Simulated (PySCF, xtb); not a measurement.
C₄H₇BO₂, SMILES C=C=COB(C)O. The values are those of a single conformer.

Harmonic wavenumbers (cm⁻¹) from GFN2-xTB (xtb) at its own minimum, in rising order: 45, 61, 103, 153, 222, 270, 287, 452, 472, 524, 532, 595, 786, 847, 858, 876, 884, 944, 986, 1025, 1191, 1217, 1298, 1314, 1388, 1441, 1493, 1498, 2085, 3007, 3018, 3027, 3062, 3065, 3070, 3669.

Question: What does PBE-D3(BJ)/def2-SVP run with PySCF 2.14.0 give at its own minimum? (An estimate is asked for; the answer gives what the named calculation found.)

Answer: 10, 56, 116, 145, 248, 286, 306, 475, 493, 523, 546, 623, 807, 824, 853, 854, 872, 962, 965, 1024, 1168, 1233, 1316, 1344, 1363, 1397, 1415, 1432, 2028, 2970, 3032, 3043, 3087, 3090, 3111, 3775. Paired by order, the mean absolute difference is 27 cm⁻¹ and the zero-point energies are 65.4 and 65.5 kcal/mol.
